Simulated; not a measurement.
Hs V, configuration [Rn] 5f14 6d4.

All-electron calculation, Dirac Kohn-Sham, OLYP, spin-unpolarised, spherical densities, point nucleus; open shells are shared between the two j in proportion to 2j + 1. Program: a radial shooting solver on a logarithmic mesh with Libxc functionals.

Energy parts (eV):
| part | energy |
|---|---|
| total | -1169381.18 |
| kinetic | 1633268.69 |
| electron-nucleus | -3201930.75 |
| Hartree | 417410.34 |
| exchange-correlation | -18129.46 |

Orbitals (lengths in bohr, moments of r in powers of bohr; r(90%) holds 90 % of the orbital's charge):
orbital  occ.  eigenvalue (eV)  r(90%)
1s1/2       2        -174523.4  0.0198
2s1/2       2        -34884.59  0.0692
2p1/2       2        -33755.10  0.0589
2p3/2       4        -24890.93  0.0759
3s1/2       2        -9273.019   0.169
3p1/2       2        -8771.485   0.161
3p3/2       4        -6644.467   0.192
3d3/2       4        -5926.024   0.170
3d5/2       6        -5547.532   0.178
4s1/2       2        -2618.725   0.350
4p1/2       2        -2385.127   0.349
4p3/2       4        -1787.738   0.407
4d3/2       4        -1442.240   0.405
4d5/2       6        -1342.501   0.420
4f5/2       6        -887.6034   0.405
4f7/2       8        -858.6963   0.412
5s1/2       2        -681.8187   0.685
5p1/2       2        -581.5605   0.706
5p3/2       4        -415.6507   0.825
5d3/2       4        -274.7867   0.898
5d5/2       6        -250.9478   0.937
5f5/2       6         -88.3092    1.20
5f7/2       8         -83.7769    1.24
6s1/2       2        -148.0252    1.44
6p1/2       2        -114.4873    1.57
6p3/2       4         -82.9553    1.90
6d3/2     1.6         -45.7317    2.50
6d5/2     2.4         -43.0158    2.63

The highest occupied level is 6d5/2 at -43.016 eV. For comparison, the ionisation energy in NIST's Atomic Spectra Database is 51.2 eV (semi-empirical). In exact Kohn-Sham theory the highest level is minus the ionisation energy, but local and semilocal functionals leave it too shallow, through self-interaction and a potential that decays too fast; potentials with the right tail come closer.

Beside tabulated values, note that spin-unpolarised runs miss the spin-polarisation part of the exchange energy of open shells.

Time and hardware: the calculation behind this took 0.25 s (wall time) on one thread (processor not recorded).
